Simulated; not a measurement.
The copernicium ion Cn0.4+, 111.6 electrons, occupied as [Hg] 5f14 6p5.6 6d10 7s2 (fractional occupations, a model configuration).

All-electron calculation, scalar-relativistic Kohn-Sham, SCAN, spin-unpolarised, spherical densities, finite nucleus; meta-GGA in the generalised Kohn-Sham scheme; Fermi nuclear charge, rms radius 6.07 fm (estimated from 0.836 A^(1/3) + 0.57 fm). Program: a radial shooting solver on a logarithmic mesh with Libxc functionals.

Energy parts (eV):
part                       energy
total                 -1276627.92
kinetic                1689462.53
electron-nucleus      -3401897.40
Hartree                 454401.75
exchange-correlation    -18594.80

Orbitals (lengths in bohr, moments of r in powers of bohr; <r^-3> diverges for s and p1/2):
[
 {"orbital": "1s", "occ.": "2", "eigenvalue (eV)": "-192335.7", "<r^-3>": "-"},
 {"orbital": "2s", "occ.": "2", "eigenvalue (eV)": "-39199.83", "<r^-3>": "-"},
 {"orbital": "2p", "occ.": "6", "eigenvalue (eV)": "-29449.17", "<r^-3>": "116200"},
 {"orbital": "3s", "occ.": "2", "eigenvalue (eV)": "-10522.35", "<r^-3>": "-"},
 {"orbital": "3p", "occ.": "6", "eigenvalue (eV)": "-7915.848", "<r^-3>": "30620"},
 {"orbital": "3d", "occ.": "10", "eigenvalue (eV)": "-6328.150", "<r^-3>": "2679"},
 {"orbital": "4s", "occ.": "2", "eigenvalue (eV)": "-3012.932", "<r^-3>": "-"},
 {"orbital": "4p", "occ.": "6", "eigenvalue (eV)": "-2168.663", "<r^-3>": "8894"},
 {"orbital": "4d", "occ.": "10", "eigenvalue (eV)": "-1561.989", "<r^-3>": "734.9"},
 {"orbital": "4f", "occ.": "14", "eigenvalue (eV)": "-999.9834", "<r^-3>": "172.0"},
 {"orbital": "5s", "occ.": "2", "eigenvalue (eV)": "-781.2377", "<r^-3>": "-"},
 {"orbital": "5p", "occ.": "6", "eigenvalue (eV)": "-501.9088", "<r^-3>": "2518"},
 {"orbital": "5d", "occ.": "10", "eigenvalue (eV)": "-280.6849", "<r^-3>": "185.1"},
 {"orbital": "5f", "occ.": "14", "eigenvalue (eV)": "-78.5591", "<r^-3>": "31.56"},
 {"orbital": "6s", "occ.": "2", "eigenvalue (eV)": "-140.2147", "<r^-3>": "-"},
 {"orbital": "6p", "occ.": "5.6", "eigenvalue (eV)": "-66.2300", "<r^-3>": "489.1"},
 {"orbital": "6d", "occ.": "10", "eigenvalue (eV)": "-12.6656", "<r^-3>": "19.91"},
 {"orbital": "7s", "occ.": "2", "eigenvalue (eV)": "-13.1901", "<r^-3>": "-"}
]

The highest occupied level is 6d at -12.666 eV. The density falls to 0.001 e/bohr^3 at r = 4.16 bohr.

Cost: the calculation behind this took 0.18 s on one thread (processor not recorded).
